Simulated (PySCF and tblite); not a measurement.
C₆H₁₁Br, numbered as in [Br:1][CH:2]1[CH2:3][CH2:4][CH2:5][CH2:6][CH2:7]1. Level: B3LYP-D3(BJ)/def2-TZVP (IEF-PCM, chloroform)//PBE0-D3(BJ)/def2-SVP, thermal terms from GFN2-xTB, symmetry numbers and mirror pairs counted. Conformers within 3 kcal/mol (GFN2-xTB free energy) were kept, 8 at most. GIAO shieldings: WP04/pcSseg-1 (IEF-PCM, chloroform). Couplings: B3LYP/pcSseg-1 with pcJ-1 on H (gas phase; spin-dipole term only for pairs with B, N, F, Si or P). Shifts are against TMS (¹H), TMS (¹³C) at the same level. (PySCF 2.14, tblite 0.8.)

The 6-ring runs over atoms 2–3–4–5–6–7.

Two conformers hold nearly all the population. I: 6-ring chair (all substituents equatorial); δ(H2) = 3.76 ppm. II: 6-ring chair (Br1 axial); δ(H2) = 4.41 ppm. The average over the ensemble at 298.15 K is 3.94 ppm.

(1) What populations and free-energy difference follow from a two-state model?

Spin–orbit effects of the heavy atoms on shieldings are missing.

Answers

(1) p(I) = (3.94 − 4.41)/(3.76 − 4.41) = 0.72, so K = p(II)/p(I) = 0.38 and G(II) − G(I) = −RT ln K = 0.57 kcal/mol. The weights computed directly are 71.9 % and 28.1 %.

Run time: the calculation behind this (18 atoms in its input) took 4.3 min on one thread of Arm Neoverse V2. The host was shared with other jobs, which can slow a run.
